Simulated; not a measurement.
A nudged elastic band was laid between two geometries of AlF2H2N + H2 (8 atoms, charge 0, multiplicity 1).

Method: RKS PBE-D4/def2-mTZVP.

```json
{
  "movable images": "7",
  "climbing image": "yes",
  "spring": "5.0 eV/Å²",
  "optimiser": "quadratic models (default)",
  "start path": "through a guess of the saddle point",
  "force threshold": "0.03 eV/Å",
  "iteration limit": "60",
  "end points": "relaxed"
}
```

Image 0:

```xyz
8
Properties=species:S:1:pos:R:3
Al -0.002 -0.033 0.415
N 0.030 -0.414 2.138
H -0.783 -0.698 2.679
H 0.879 -0.514 2.689
F 1.416 0.225 -0.418
F -1.435 -0.087 -0.430
H -0.254 2.396 0.260
H -0.266 2.248 1.004
```

Image 8:

```xyz
8
Properties=species:S:1:pos:R:3
Al -0.053 0.569 0.001
N -0.059 0.299 2.032
H -0.789 -0.378 2.283
H 0.844 -0.095 2.321
F 1.438 -0.170 -0.302
F -1.405 -0.386 -0.337
H -0.171 2.136 -0.245
H -0.220 1.148 2.583
```

(1) Which bonds break or form, and what moves?

(2) Give the energies along the band, and the barrier.

(3) What is the geometry of the highest image?

(4) What are the harmonic wavenumbers there?

The band took 10 iterations and of the order of 3 core-minutes.

## Answers

(1) Bonds broken: H7–H8. Bonds formed: Al1–H7, N2–H8. AlF2H2N + H2 becomes AlF2H4N.

(2) The run converged. The highest image is number 4 of 0 to 8, 61.7 kJ/mol above the first end and 143.1 kJ/mol above the last; the last end lies 81.4 kJ/mol below the first. A vibrational analysis at the climbing image gives one clearly imaginary mode, 1089i cm⁻¹: a first-order saddle point. The orbitals stay closed-shell, which can raise the energy where a bond breaks towards radicals; this wasn't checked here.

```json
{"image": "0", "path coordinate (Å)": "0.00", "energy (kJ/mol)": "0.0", "H7–H8 (Å)": "0.76", "Al1–H7 (Å)": "2.45", "N2–H8 (Å)": "2.91"}
{"image": "1", "path coordinate (Å)": "0.38", "energy (kJ/mol)": "1.8", "H7–H8 (Å)": "0.76", "Al1–H7 (Å)": "2.39", "N2–H8 (Å)": "2.60"}
{"image": "2", "path coordinate (Å)": "0.77", "energy (kJ/mol)": "10.6", "H7–H8 (Å)": "0.77", "Al1–H7 (Å)": "2.25", "N2–H8 (Å)": "2.24"}
{"image": "3", "path coordinate (Å)": "1.15", "energy (kJ/mol)": "34.0", "H7–H8 (Å)": "0.81", "Al1–H7 (Å)": "2.01", "N2–H8 (Å)": "1.86"}
{"image": "4", "path coordinate (Å)": "1.53", "energy (kJ/mol)": "61.7", "H7–H8 (Å)": "1.01", "Al1–H7 (Å)": "1.80", "N2–H8 (Å)": "1.46"}
{"image": "5", "path coordinate (Å)": "1.97", "energy (kJ/mol)": "-4.5", "H7–H8 (Å)": "1.48", "Al1–H7 (Å)": "1.67", "N2–H8 (Å)": "1.10"}
{"image": "6", "path coordinate (Å)": "2.40", "energy (kJ/mol)": "-56.0", "H7–H8 (Å)": "2.01", "Al1–H7 (Å)": "1.60", "N2–H8 (Å)": "1.03"}
{"image": "7", "path coordinate (Å)": "2.84", "energy (kJ/mol)": "-76.1", "H7–H8 (Å)": "2.52", "Al1–H7 (Å)": "1.59", "N2–H8 (Å)": "1.03"}
{"image": "8", "path coordinate (Å)": "3.27", "energy (kJ/mol)": "-81.4", "H7–H8 (Å)": "3.00", "Al1–H7 (Å)": "1.59", "N2–H8 (Å)": "1.03"}
```

(3) 
```xyz
8
Properties=species:S:1:pos:R:3
Al -0.028 0.266 0.159
N -0.026 0.035 2.019
H -0.831 -0.347 2.521
H 0.828 -0.162 2.544
F 1.455 0.115 -0.582
F -1.448 -0.166 -0.598
H -0.203 1.972 0.718
H -0.163 1.411 1.554
```

(4) 1089i, 149, 217, 290, 309, 497, 611, 658, 703, 781, 904, 949, 1391, 1543, 1761, 1770, 3436, 3533 cm⁻¹.

Time of the run: 95 s on 2 threads of Arm Neoverse V2, with other jobs on the host, peak memory 0.15 GiB.
